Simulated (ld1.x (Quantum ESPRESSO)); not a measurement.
# Ranking TM potentials for polonium

All share these settings but for the change named:

| Quantity | Value |
| --- | --- |
| Element | Po (Z = 84) |
| Generator | ld1.x (Quantum ESPRESSO) 7.5 |
| Type | norm-conserving Troullier–Martins (Kleinman–Bylander form) |
| Functional | PBE |
| Relativity | scalar-relativistic |
| Frozen core | [Xe] 4f14 |
| Valence charge | 16 |
| Reference configuration | 5d10 6s2 6p4 |
| Partial waves | 6p (bound): rc 1.75 bohr; 5d (bound): rc 1.20 bohr; 6s (bound): rc 1.85 bohr |
| Local potential | the s channel |
| Core correction | none |

Test errors are all-electron minus pseudo excitation energies from the reference, over 5d10 6s2 6p3; 5d10 6s2 6p2; 5d10 6s2 6p1; 5d10 6s1 6p4; 5d10 6s1 6p5; 5d9 6s2 6p5; 5d10 6s2 6p0. None of these files shows a bound ghost.

The base gives 140.4 meV.

Of 9 variants that were run, those that failed, showed a ghost or another fault, or gave nearly equal values are left out.

A variant can come out equal or close to the base, since the largest error may sit in a test that the change hardly touches while other tests move.

Rank these variants by their largest absolute test error, smallest first.
A. wave 6s (bound): rc 1.85 bohr becomes 6s (bound): rc 2.04 bohr
B. wave 6s (bound): rc 1.85 bohr becomes 6s (bound): rc 2.72 bohr
C. wave 6s (bound): rc 1.85 bohr becomes 6s (bound): rc 2.58 bohr
D. wave 6s (bound): rc 1.85 bohr becomes 6s (bound): rc 2.42 bohr

C (73.7 meV), D (90.7 meV), B (106.6 meV), A (134.3 meV).

Timing: 5 timed runs behind this took 2.8 to 4.3 s of wall time each (median 2.8 s), on one thread (processor not recorded).
